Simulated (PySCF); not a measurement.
Isomers of C4H11NOSi, mass 117.061 u with the commonest isotopes. Theory: PBE0/def2-SVPD in PySCF (dipole) on a GFN2-xTB geometry, gas phase. One conformer each, none proved a minimum here; rigid rotors.

Task: Order these by out-of-plane moment Σ m c² = (Ia + Ib − Ic)/2, largest first.
A. `[CH3:1][O:2][Si:3]1([NH2:4])[CH2:5][CH2:6][CH2:7]1` with C1–O2–Si3–N4 41°, O2–Si3–N4–H 42° and 179°, O2–Si3–C5–C6 131°, Si3–C5–C6–C7 -12°, C5–C6–C7–Si3 12°, O2–Si3–C7–C6 -116°
B. `[CH2:1]=[N:2][SiH2:3][O:4][CH:5]([CH3:6])[CH3:7]` with C1–N2–Si3–O4 128°, N2–Si3–O4–C5 62°, Si3–O4–C5–C6 -84°
C. `[H]/[N:5]=[CH:4]/[C:2]([CH3:1])([CH3:3])[SiH2:6][OH:7]` with C1–C2–C4–N5 -174°, C1–C2–Si6–O7 -169°, C2–Si6–O7–H 15°
D. `[CH2:1]=[C:2]([CH3:3])[O:4][SiH2:5][NH:6][CH3:7]` with C1–C2–O4–Si5 -2°, C2–O4–Si5–N6 174°, O4–Si5–N6–C7 176°
E. `[CH3:1][CH2:2][CH2:3]/[CH:4]=[N:5]/[SiH2:6][OH:7]` with C1–C2–C3–C4 -66°, C2–C3–C4–N5 134°, C4–N5–Si6–O7 136°, N5–Si6–O7–H 39°

Result: C (59.39 u·Å²), A (51.65 u·Å²), E (22.78 u·Å²), B (13.95 u·Å²), D (6.41 u·Å²).

Task: Order these by rotational constant A, largest first.
A. `[CH3:1][CH2:2][CH2:3]/[CH:4]=[N:5]/[SiH2:6][OH:7]` with C1–C2–C3–C4 -66°, C2–C3–C4–N5 134°, C4–N5–Si6–O7 136°, N5–Si6–O7–H 39°
B. `[CH2:1]=[N:2][SiH2:3][O:4][CH:5]([CH3:6])[CH3:7]` with C1–N2–Si3–O4 128°, N2–Si3–O4–C5 62°, Si3–O4–C5–C6 -84°
C. `[CH3:1][O:2][Si:3]1([NH2:4])[CH2:5][CH2:6][CH2:7]1` with C1–O2–Si3–N4 41°, O2–Si3–N4–H 42° and 179°, O2–Si3–C5–C6 131°, Si3–C5–C6–C7 -12°, C5–C6–C7–Si3 12°, O2–Si3–C7–C6 -116°
D. `[H]/[N:5]=[CH:4]/[C:2]([CH3:1])([CH3:3])[SiH2:6][OH:7]` with C1–C2–C4–N5 -174°, C1–C2–Si6–O7 -169°, C2–Si6–O7–H 15°
E. `[CH2:1]=[C:2]([CH3:3])[O:4][SiH2:5][NH:6][CH3:7]` with C1–C2–O4–Si5 -2°, C2–O4–Si5–N6 174°, O4–Si5–N6–C7 176°

Result: E (6091 MHz), A (4934 MHz), B (4387 MHz), C (3671 MHz), D (2548 MHz).

Task: Order these by rotational constant C, smallest first.
A. `[CH2:1]=[C:2]([CH3:3])[O:4][SiH2:5][NH:6][CH3:7]` with C1–C2–O4–Si5 -2°, C2–O4–Si5–N6 174°, O4–Si5–N6–C7 176°
B. `[H]/[N:5]=[CH:4]/[C:2]([CH3:1])([CH3:3])[SiH2:6][OH:7]` with C1–C2–C4–N5 -174°, C1–C2–Si6–O7 -169°, C2–Si6–O7–H 15°
C. `[CH3:1][CH2:2][CH2:3]/[CH:4]=[N:5]/[SiH2:6][OH:7]` with C1–C2–C3–C4 -66°, C2–C3–C4–N5 134°, C4–N5–Si6–O7 136°, N5–Si6–O7–H 39°
D. `[CH3:1][O:2][Si:3]1([NH2:4])[CH2:5][CH2:6][CH2:7]1` with C1–O2–Si3–N4 41°, O2–Si3–N4–H 42° and 179°, O2–Si3–C5–C6 131°, Si3–C5–C6–C7 -12°, C5–C6–C7–Si3 12°, O2–Si3–C7–C6 -116°
E. `[CH2:1]=[N:2][SiH2:3][O:4][CH:5]([CH3:6])[CH3:7]` with C1–N2–Si3–O4 128°, N2–Si3–O4–C5 62°, Si3–O4–C5–C6 -84°

Result: C (770.8 MHz), A (876.7 MHz), E (989.9 MHz), D (1384 MHz), B (1543 MHz).

```tsv
SMILES	point group	Ia (u·Å²)	Ib (u·Å²)	Ic (u·Å²)	κ	μa (D)	μb (D)	μc (D)
C=N[SiH2]OC(C)C	C1	115.21	423.23	510.53	-0.88	0.83	0.59	0.01
C=C(C)O[SiH2]NC	–	82.97	506.32	576.46	-0.95	0.54	0.64	0.52
CO[Si]1(N)CCC1	C1	137.67	330.76	365.14	-0.87	0.67	1.31	0.11
CCC/C=N/[SiH2]O	C1	102.42	598.78	655.65	-0.96	2.42	0.71	0.15
[H]/N=C/C(C)(C)[SiH2]O	C1	198.35	248.02	327.59	-0.02	2.77	0.53	1.24
```

Run times: 5 timed runs behind this (TDDFT PBE0/def2-SVPD; inputs of 18 atoms) took 70 s to 1.8 min of wall time each (median 91 s), on one thread of Arm Neoverse N1 or Arm Neoverse V1. The hosts were shared, so the times are rough.
